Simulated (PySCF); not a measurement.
C$_{5}$H$_{9}$O$_{2}$, charge -1, singlet, geometry from GFN2-xTB (a state made from the parent by changing its charge) (in this run its highest filled SCF level lies above zero, so its values depend strongly on the basis, on diffuse functions most of all). Base run: M062X/STO-3G run with PySCF.

Geometry (Å):
```xyz
16

C      0.6590     1.2411     1.0259
C      0.4016    -0.1034     0.3452
C     -0.0617    -1.1216     1.3823
C      1.6676    -0.5826    -0.3551
C     -0.7837     0.1504    -0.7169
O     -1.9125     0.2505    -0.2195
O     -0.4402     0.2479    -1.9002
H      0.9953     1.9738     0.2930
H      1.4205     1.1565     1.8091
H     -0.2644     1.6048     1.4735
H      0.6333    -1.1815     2.2260
H     -1.0440    -0.8288     1.7483
H     -0.1488    -2.1106     0.9329
H      1.9045     0.0911    -1.1756
H      1.5148    -1.5755    -0.7754
H      2.5146    -0.6199     0.3369
```
Charge -1, spin multiplicity 1.
All else is at PySCF's defaults.

Variants of this job, named by their change:

```csv
change,E (Eh),HOMO (eV),HOMO-LUMO gap (eV),core-seconds (rough),outcome
base,-341.80874,3.63,10.98,5,converged
functional = r2scan,-341.68277,6.72,5.65,6,converged
functional = hf,-339.78857,1.62,16.35,0.4,converged
functional = pbe,-341.40344,7.20,5.07,5,converged
functional = tpssh,-341.91082,6.25,6.51,7,converged
functional = wb97x_v,-,-,-,-,cut at the time limit
"functional = lda,vwn",-338.88973,7.28,5.01,2,converged
functional = b3lyp; dispersion = d3bj,-341.83326,5.58,7.50,4,converged
functional = bhandhlyp,-341.63969,3.68,10.96,4,converged
functional = wb97m_v,-,-,-,-,cut at the time limit
functional = blyp,-341.62286,7.27,5.07,4,converged
functional = hse06,-341.50257,5.70,7.31,10,converged
functional = mn12l,-340.62875,6.33,6.57,6,converged
```

Totals shift with the method and basis; they matter in differences.
